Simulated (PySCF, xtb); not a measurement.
**Two isomers of C2H6B2**

Structure I is `B/C=C/B`, a singlet and structure II is `BC(B)=C`, a singlet. Both are isolated molecules in the gas phase, relaxed with PBE0-D4/def2-SVP; the shapes shown needn't be the lowest conformers.

I (Å):

```xyz
10

C     1.0274    1.5245   -0.9538
C     1.0349    2.6280   -1.7484
B     0.0282    1.3682    0.2245
B     1.8520    2.6841   -3.0677
H    -0.5236    2.3520    0.6624
H    -0.2258    0.2844    0.6958
H     1.6994    0.7016   -1.2358
H     0.3641    3.4515   -1.4656
H     1.5973    3.4887   -3.9331
H     2.7476    1.8886   -3.2391
```

II (Å):

```xyz
10

C     0.9652    2.0227   -1.4039
C     1.3367    2.9567   -2.3198
B    -0.5191    2.0140   -0.9417
B     2.0546    1.0387   -0.8922
H    -1.2957    2.8245   -1.4015
H    -0.9227    1.2140   -0.1293
H     1.7989    0.1815   -0.0782
H     3.1885    1.1265   -1.3141
H     2.3668    3.0263   -2.6945
H     0.6245    3.6861   -2.7285
```

Energies in hartree; the thermal terms are from PBE0-D4/def2-SVP harmonic frequencies (ideal gas, rigid rotor, one conformer each, 298.15 K, 1 atm) and include the zero-point energy:

```
                              I           II
E, CCSD(T)/def2-SVP  −128.940694  −128.941520
    E, MP2/def2-SVP  −128.871891  −128.873261
  E, MP2/def2-TZVPP  −129.104240  −129.105849
  zero-point energy     0.073170     0.073315
       H(298 K) − E     0.080158     0.080072
       G(298 K) − E     0.045600     0.046218
```

Problem. Correct the CCSD(T) difference for the basis set by the MP2 change, then work out ΔE, ΔE₀, ΔH and ΔG for I → II in kJ/mol (1 Eh = 2625.50 kJ/mol) and the equilibrium ratio [II]/[I].

Solution. 1. Differences II − I: CCSD(T) −0.000826, MP2 in the small set −0.001370, MP2 in the large set −0.001609 Eh.
2. ΔE = −0.000826 + (−0.001609 − (−0.001370)) = −0.001065 Eh = −2.80 kJ/mol.
3. ΔE₀ = ΔE + ΔZPE = −0.001065 + (+0.000145) Eh = −2.42 kJ/mol.
4. ΔH = ΔE + (−0.000086) Eh = −3.02 kJ/mol.
5. ΔG = ΔE + (+0.000618) Eh = −1.17 kJ/mol, so ΔS = (ΔH − ΔG)/T = −6.2 J/(mol K).
6. kT = 0.9442 mEh, so K = [II]/[I] = exp(−ΔG/kT) = exp(+0.47) ≈ 1.6.

The two are too close for this level to say which is favoured. An error of 4 kJ/mol in ΔG would change K by a factor of 5. Mirror images and further conformers aren't counted.

As drawn, both hold the same kinds of bond in the same numbers.

Other levels gave ΔE = +11.9 (GFN2-xTB); +1.6 (HF/STO-3G, GFN2-xTB geometries); −0.3 (r2SCAN-D4/def2-SVP, GFN2-xTB geometries); −1.5 (PBE0-D4/def2-SVP); −4.5 (HF/def2-SVP); −3.6 (MP2/def2-SVP); −2.2 (CCSD(T)/def2-SVP) kJ/mol. The correlated steps freeze 4 core orbitals. Programs: PySCF 2.14.0, xtb 6.7.1.

Wall-clock times with 10 atoms in the input: PySCF (12 runs), 0.83 s to 3.2 min each. They ran on 2 threads of Intel Xeon Platinum 8259CL (Skylake/Cascade Lake). Each time covers all that its run computed. The hosts were shared with other jobs, which can slow a run.
